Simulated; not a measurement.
The numbers below are computed, except where a source is named.
Species: the californium ion Cf32+. Configuration: [Kr] 4d10 4f14 5s2 5p4. Code: a radial shooting solver on a logarithmic mesh with Libxc functionals. Model: scalar-relativistic Kohn-Sham, PBE, spin-unpolarised, spherical densities, point nucleus.

Normalised radial functions P(r) = r R(r), r in bohr:

```
   r/bohr * 3d, o 4f (the largest magnitude, 2.89, reaches the edge; | marks zero, & curves that meet)
 0.001452 &
 0.002148 &
 0.003179 &
 0.004668 &
 0.006908 &
  0.01022 o*
  0.01513 o  *
  0.02221 o      *
  0.03287 |o             *
  0.04865 | o                           *
    0.072 |     o                                        *
   0.1057 |             o                                        *
   0.1564 |                          o                *
   0.2315 |                   *               o
   0.3426 |   *                           o
    0.503 *                o
   0.7444 *   o
    1.102 &
     1.63 &
```

3d: eigenvalue -5244.9 eV, 0 radial nodes, <r> = 0.128 bohr, 90 % of the charge inside 0.197 bohr. 4f: eigenvalue -1430.4 eV, 0 radial nodes, <r> = 0.306 bohr, 90 % of the charge inside 0.467 bohr.

Run time: the run behind this took 0.14 s of wall time on one thread (processor not recorded).
